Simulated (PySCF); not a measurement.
Isomers of C2H10BN and their computed core-level spectra.

Method used: delta-SCF UKS SCAN, pcX-2 on the ionised atom, pcseg-1 elsewhere, spin-free X2C (PySCF 2.14.0). Geometries: PBE0-D3(BJ)/def2-SVP; isolated species, one conformer each.

Line lists (1s up to Mg, 2p3/2 beyond; areas count atoms within a level, one atom standing for each set equivalent by bonding):
1. B 1s: 193.55 eV; C 1s: 292.32 eV; N 1s: 407.24 eV
2. B 1s: 193.67 eV; C 1s: 289.04 (area 1), 292.53 (area 1) eV; N 1s: 407.48 eV
3. B 1s: 193.59 eV; C 1s: 291.63 (area 1), 292.42 (area 1) eV; N 1s: 407.40 eV
4. B 1s: 193.78 eV; C 1s: 289.09 (area 1), 290.07 (area 1) eV; N 1s: 407.94 eV

Structures:
A. `C[BH2-][NH2+]C`
B. `[BH3-][NH+](C)C`
C. `CC[BH2-][NH3+]`
D. `C(C)[NH2+][BH3-]`

Task: Which list belongs to which compound?

Result: 
- 1 = B: no other candidate has these counts of sites. B 1s: 193.55 four-coordinate boron; C 1s: 292.32 N-methyl carbon (×2); N 1s: 407.24 nitrogen bonded to B, 2 C and H.
- 2 = A: another candidate has the same counts of sites, so positions decide. B 1s: 193.67 four-coordinate boron; C 1s: 289.04 sp3 carbon bound to boron, 292.53 N-methyl carbon; N 1s: 407.48 nitrogen bonded to B, C and 2 H.
- 3 = D: another candidate has the same counts of sites, so positions decide. B 1s: 193.59 four-coordinate boron; C 1s: 291.63 methyl carbon, 292.42 sp3 carbon bound to nitrogen; N 1s: 407.40 nitrogen bonded to B, C and 2 H.
- 4 = C: another candidate has the same counts of sites, so positions decide. B 1s: 193.78 four-coordinate boron; C 1s: 289.09 sp3 carbon bound to boron, 290.07 methyl carbon; N 1s: 407.94 nitrogen bonded to B and 3 H.

Timing: 4 timed runs behind this (inputs of 14 atoms) needed 17 to 33 s of wall time each, on one thread (processor not recorded).
